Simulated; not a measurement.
`N=C(F)[SiH3]` + `[OH][In]([SH])[Br]` → `[SiH3][O][In]([SH])[Br]` + `N=CF`  (ligand exchange at the Si–C bond)

Isolated molecules relaxed with PBE0-D4/def2-TZVP; ΔE leaves out vibrations. CCSD(T)/CBS adds triple-zeta CCSD(T) − MP2 to the extrapolated MP2 energy (def2 sets, frozen cores). This one scheme is used for every species. Functionals use def2-TZVPP. B3LYP here is the variant with VWN-RPA as its local correlation; programs differ in this. Elements past krypton have def2 core potentials. For Br, In outer-core shells are correlated without core-valence functions, which leaves a few kJ/mol of doubt a bond. Scalar relativity is left out up to krypton. Each species was taken in one conformer, which may not be the lowest.

```json
{"level": "B3LYP-D4", "ΔE (kcal/mol)": "-25.9", "difference from CCSD(T)/CBS": "0.9"}
{"level": "ωB97M-V", "ΔE (kcal/mol)": "-25.8", "difference from CCSD(T)/CBS": "1.0"}
{"level": "B2PLYP", "ΔE (kcal/mol)": "-26.6", "difference from CCSD(T)/CBS": "0.2"}
{"level": "HF/def2-TZVPP", "ΔE (kcal/mol)": "-32.3", "difference from CCSD(T)/CBS": "-5.5"}
{"level": "MP2/def2-TZVPP", "ΔE (kcal/mol)": "-28.0", "difference from CCSD(T)/CBS": "-1.2"}
{"level": "SCS-MP2/def2-TZVPP", "ΔE (kcal/mol)": "-28.6", "difference from CCSD(T)/CBS": "-1.8"}
{"level": "MP2/def2-QZVPP", "ΔE (kcal/mol)": "-27.9", "difference from CCSD(T)/CBS": "-1.1"}
{"level": "SCS-MP2/def2-QZVPP", "ΔE (kcal/mol)": "-28.5", "difference from CCSD(T)/CBS": "-1.7"}
{"level": "MP2/CBS(def2)", "ΔE (kcal/mol)": "-27.6", "difference from CCSD(T)/CBS": "-0.8"}
{"level": "CCSD/CBS(def2)", "ΔE (kcal/mol)": "-27.6", "difference from CCSD(T)/CBS": "-0.8"}
{"level": "CCSD(T)/CBS", "ΔE (kcal/mol)": "-26.8", "difference from CCSD(T)/CBS": "0"}
```

Largest T1 diagnostic among the species: 0.014.

From PBE to PBE0 (25 % exact exchange), in def2-TZVPP and without D4, ΔE moves by −2.7 kcal/mol. In def2-TZVPP, CCSD(T) changes the Hartree–Fock value by +5.0 kcal/mol (the triples alone add +0.9 kcal/mol) and MP2 changes it by +4.2 kcal/mol.

CCSD(T)/CBS has its own doubt, a few kJ/mol and more with outer-core shells, so smaller differences from it don't rank the levels.

Wall times of runs on species here (5 to 9 atoms): PBE0-D4/def2-TZVPP single point (4 runs), 0.75 to 8.5 s each on 2 threads; CCSD(T)/def2-TZVPP single point (4 runs), 3 to 46 s each on 2 threads, plus one NVIDIA H100 GPU for 2 of the runs; wB97M-V/def2-TZVPP single point (4 runs), 2.8 to 26 s each on 2 threads; CCSD(T)/def2-QZVPP single point (2 runs), 14 s to 5.7 min each on 2 threads, plus one NVIDIA H100 GPU for one of the runs. They ran on AMD EPYC 7R13 or Arm Neoverse V2. The hosts and some GPUs were shared with other jobs. The program was a development build.
